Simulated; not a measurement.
Reactions of CH3FSSi (`F[SiH2]C=S`).

Program: an electronic-structure code. Geometries: PBE0-D4/def2-TZVP. ΔE: electronic, gas phase. CCSD(T)/CBS adds triple-zeta CCSD(T) − MP2 to the extrapolated MP2 energy (def2 sets, frozen cores). This one scheme is used for every species, atoms too. Open shells (•) are unrestricted, without spin–orbit coupling. Spin–orbit coupling would lower the free atoms: a little for C, F, S, Si. Bonds to Se are less sure, by a few kJ/mol each and by 10 to 20 or more in all where they break to atoms, as the def2 sets lack core-valence functions. Scalar relativity is left out up to krypton. One conformer a species, not always the lowest.

(1) Order these by ΔE at CCSD(T)/CBS, lowest first. (Estimate.)
A. `F[SiH2]C=S` → `C=S` + `F[SiH]`
B. `F[SiH2]C=S` → C• + F• + 3 H• + S• + Si•
C. `F[SiH2]C=S` + `BN[SiH3]` → `BN([SiH3])[SiH2]F` + `C=S`
D. `F[SiH2]C=S` + H₂Se → `S=C[SiH2][SeH]` + H–F
E. `F[SiH2]C=S` + H₂ → `[SiH3]C=S` + H–F
F. `F[SiH2]C=S` + `CN[SiH](O)O` → `CN([SiH2]F)[SiH](O)O` + `C=S`
G. `F[SiH2]C=S` + `OC[SiH2][SiH2]O` → `O[SiH2][SiH2][SiH2]F` + `OCC=S`
H. `F[SiH2]C=S` + H₂O → `O[SiH2]C=S` + H–F

Largest T1 diagnostic: 0.016, for `C=S`.

## Answers

(1) F (-0.75 eV), C (-0.60 eV), G (-0.21 eV), H (+0.36 eV), D (+0.69 eV), E (+1.17 eV), A (+2.14 eV), B (+25.79 eV).

Wall times of runs on species here: PBE0-D4/def2-TZVP relaxation (17 runs), 0.15 s to 2.6 min each. They ran on 2 to 4 threads of various AMD EPYC, Arm Neoverse and Intel Xeon processors (where recorded), plus one NVIDIA H100 GPU for one of the runs. Some shared hosts and GPUs; development build.
